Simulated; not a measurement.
Values are calculated unless marked as measured or tabulated.
Coulomb parameter of the 5f shell of neutral californium in the model configuration [Rn] 5f8.5 7s2 7p1.5, as a second difference U = [E(n + 0.5) + E(n - 0.5) - 2 E(n)] / (0.5)^2 with all orbitals relaxed. "Bare": the charge of the atom changes with n. "Screened": the 7p shell takes up the change at fixed total charge, which measures U(5f,5f) + U(7p,7p) - 2 U(5f,7p). Code: a radial shooting solver on a logarithmic mesh with Libxc functionals. Model: Dirac Kohn-Sham, PBEsol, spin-unpolarised, spherical densities, finite nucleus; open shells are shared between the two j in proportion to 2j + 1; Fermi nuclear charge, rms radius 5.84 fm (estimated from 0.836 A^(1/3) + 0.57 fm). Estimate both.

Answer. U(bare) = 11.980 eV, U(screened by 7p) = 6.254 eV, against the Slater integral F0(5f,5f) = 21.891 eV with frozen orbitals. The step up makes a negative ion, whose loosely bound charge lowers the bare value.

Cost: 5 timed runs behind this took 0.19 to 0.2 s of wall time each (median 0.2 s), on one thread (processor not recorded).
